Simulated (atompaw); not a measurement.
**Building the PAW (atompaw) potential for Ce (Z = 58) (PBE, scalar-relativistic).**

```json
{"Element": "Ce (Z = 58)", "Generator": "atompaw 4.2.0.5", "Type": "PAW", "Functional": "PBE", "Relativity": "scalar-relativistic", "Frozen core": "[Kr] 4d10", "Valence charge": "12", "Reference configuration": "4f1 5s2 5p6 5d2 6s1 6p0", "Partial waves": "5s (bound): rc 2.50 bohr; 6s (bound): rc 3.00 bohr; 5p (bound): rc 3.00 bohr; 6p (bound, empty): rc 2.65 bohr; 5d (bound): rc 2.40 bohr; 5d channel at 1.15 Ry: rc 2.40 bohr; 4f (bound): rc 1.75 bohr; 4f channel at 1.35 Ry: rc 1.75 bohr", "Local potential": "troulliermartins scheme with l = 4 at 0 Ry, radius 2.60 bohr", "Core correction": "smooth core density matched at 2.70 bohr", "Augmentation charge": "sinc compensation charge, radius 2.20 bohr; PAW radius 3.00 bohr; waves and projectors: custom polynom2 7 10 vanderbiltortho"}
```

Calculated quality:

```
Cutoffs needed                                           : 60 Ry and 200 Ry (the cutoffs (Ry, on a coarse ladder) from which the occupation-weighted sum of valence levels, in a spherical-Bessel basis at the reference potential, stays within 10 and 1 mRy of its value at 400 Ry)
Ghost test                                               : no extra level below or beside the all-electron valence levels (s, p, d, f tested) (spherical-Bessel basis up to 400 Ry, 20 bohr box)
Lowest eigenvalue of the overlap operator                : 0.51 (s channel)
Overlap eigenvalues printed by atompaw (projector basis) : 0.342, 0.867, 4.8, 20.5, 604, 838, 4.86e+03, 7.36e+05
Share of each valence orbital outside the PAW sphere     : 5s 1 %, 6s 85 %, 5p 4 %, 6p 96 %, 5d 45 %, 4f 2 %
```

Generation and tests took about 21 s on one core of a shared server CPU.
